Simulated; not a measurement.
Reactions of CH₈BGeN (`CN[BH][GeH3]`).

Gas-phase electronic energies from the program, PBE0-D4/def2-TZVP geometries. CCSD(T)/CBS adds triple-zeta CCSD(T) − MP2 to the extrapolated MP2 energy (def2 sets, frozen cores). This one scheme is used for every species, atoms too. Functionals use def2-TZVPP. B3LYP here is the variant with VWN-RPA as its local correlation; programs differ in this. No spin–orbit coupling; open shells (•) take unrestricted orbitals. Spin–orbit coupling would lower the free atoms: a little for B, C; clearly for Ge. Elements past krypton have def2 core potentials. For Ge, I outer-core shells are correlated without core-valence functions, so the limit isn't a true one: a few kJ/mol of doubt a bond, and 10 to 20 or more in all where bonds break to atoms. Scalar relativity is left out up to krypton. Each species was taken in one conformer, which may not be the lowest.

```json
{"reaction": "`CN[BH][GeH3]` + CH₄ → `C[BH][GeH3]` + CH₃NH₂", "HF/CBS(def2) (kJ/mol)": "146", "B3LYP-D4 (kJ/mol)": "164", "MP2/CBS(def2) (kJ/mol)": "164", "B2PLYP (kJ/mol)": "163"}
{"reaction": "`CN[BH][GeH3]` + `C=N` → `C=[N][GeH3]` + `BNC`", "HF/CBS(def2) (kJ/mol)": "-22", "B3LYP-D4 (kJ/mol)": "-5", "MP2/CBS(def2) (kJ/mol)": "-7", "B2PLYP (kJ/mol)": "-9"}
{"reaction": "`CN[BH][GeH3]` + `CCN` → `CC[NH][GeH3]` + `BNC`", "HF/CBS(def2) (kJ/mol)": "-22", "B3LYP-D4 (kJ/mol)": "-5", "MP2/CBS(def2) (kJ/mol)": "-9", "B2PLYP (kJ/mol)": "-8"}
{"reaction": "`CN[BH][GeH3]` + `[BH2][AlH][OH]` → `[BH2][AlH][O]C` + `N[BH][GeH3]`", "HF/CBS(def2) (kJ/mol)": "18", "B3LYP-D4 (kJ/mol)": "26", "MP2/CBS(def2) (kJ/mol)": "37", "B2PLYP (kJ/mol)": "27"}
{"reaction": "`CN[BH][GeH3]` + `BN` → `BNBNC` + GeH₄", "HF/CBS(def2) (kJ/mol)": "-84", "B3LYP-D4 (kJ/mol)": "-67", "MP2/CBS(def2) (kJ/mol)": "-64", "B2PLYP (kJ/mol)": "-67"}
{"reaction": "`CN[BH][GeH3]` + `CC1=CO1` → `[GeH3][C]1=CO1` + `CBNC`", "HF/CBS(def2) (kJ/mol)": "-28", "B3LYP-D4 (kJ/mol)": "-25", "MP2/CBS(def2) (kJ/mol)": "-54", "B2PLYP (kJ/mol)": "-35"}
{"reaction": "`CN[BH][GeH3]` + HI → `[GeH3][I]` + `BNC`", "HF/CBS(def2) (kJ/mol)": "-116", "B3LYP-D4 (kJ/mol)": "-89", "MP2/CBS(def2) (kJ/mol)": "-96", "B2PLYP (kJ/mol)": "-93"}
{"reaction": "`CN[BH][GeH3]` → B• + C• + Ge• + 8 H• + N•", "HF/CBS(def2) (kJ/mol)": "3006", "B3LYP-D4 (kJ/mol)": "4080", "MP2/CBS(def2) (kJ/mol)": "4070", "B2PLYP (kJ/mol)": "4029"}
{"reaction": "`CN[BH][GeH3]` + `[SiH3][SiH3]` → `[SiH3][SiH2][BH][GeH3]` + CH₃NH₂", "HF/CBS(def2) (kJ/mol)": "168", "B3LYP-D4 (kJ/mol)": "167", "MP2/CBS(def2) (kJ/mol)": "169", "B2PLYP (kJ/mol)": "171"}
{"reaction": "`CN[BH][GeH3]` + NH₃ → `N[BH][GeH3]` + CH₃NH₂", "HF/CBS(def2) (kJ/mol)": "1", "B3LYP-D4 (kJ/mol)": "11", "MP2/CBS(def2) (kJ/mol)": "15", "B2PLYP (kJ/mol)": "9"}
```

Task: Give the CCSD(T)/CBS values in the same order. (Best estimate.)

Result: Computed: 161, 0, -4, 33, -62, -34, -86, 4064, 164, 14 kJ/mol.

Largest T1 diagnostic: 0.029, for `CC1=CO1`, so its coupled-cluster energy is less sure.

Wall-clock times of runs on species here (2 to 13 atoms): PBE0-D4/def2-TZVPP single point (23 runs), 0.25 to 5.5 s each on 2 to 4 threads; B3LYP-D4/def2-TZVPP single point (23 runs), 0.4 to 8.5 s each on 2 to 4 threads; PBE0-D4/def2-TZVP relaxation (23 runs), 0.85 s to 2.6 min each on 2 to 4 threads, plus one NVIDIA H100 GPU for one of the runs; CCSD(T)/def2-TZVPP single point (23 runs), 0.55 s to 5.5 min each on 2 to 4 threads, plus one NVIDIA H100 GPU for one of the runs; PBE0-D4/def2-TZVP vibrational analysis (21 runs), 1.7 s to 3.1 min each on 2 to 4 threads, plus one NVIDIA H100 GPU for one of the runs. They ran on various AMD EPYC, Arm Neoverse and Intel Xeon processors (where recorded). Some hosts and some GPUs were shared, and the program was a development build.
